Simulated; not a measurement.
All-electron atom: U I in [Rn] 5f5 6d1 (not the ground configuration). All-electron calculation, Dirac Kohn-Sham, PBE, spin-unpolarised, spherical densities, finite nucleus; open shells fill j = l - 1/2 first; Fermi nuclear charge, rms radius 5.8571 fm. Program: a radial shooting solver on a logarithmic mesh with Libxc functionals.

Normalised radial functions P(r) = r R(r) (large component), r in bohr:

r	5d5/2
0.0005464	0.0000
0.0007958	0.0000
0.001168	0.0000
0.001702	0.0001
0.002498	0.0002
0.003638	0.0006
0.005299	0.0016
0.00778	0.0047
0.01133	0.0127
0.01664	0.0332
0.02423	0.0795
0.03529	0.1718
0.05181	0.3212
0.07546	0.4614
0.1108	0.4066
0.1613	-0.0277
0.235	-0.5917
0.345	-0.5112
0.5025	0.4260
0.7377	1.1982
1.074	0.9810
1.565	0.3866
2.297	0.0690
3.346	0.0050
4.912	0.0001
7.155	0.0000
10.42	0.0000
15.3	0.0000
22.28	0.0000
32.71	0.0000
47.65	0.0000
69.39	0.0000

5d5/2: eigenvalue -90.014 eV, 2 radial nodes at r = 0.159, 0.433 bohr, <r> = 0.900 bohr, 90 % of the charge inside 1.31 bohr.

Empty levels of this run are not shown, since the potential may be unsettled where no density lies.

The run behind this needed 1.3 s of wall time on one thread of Arm Neoverse V2. The host was shared with other jobs, which can slow a run.
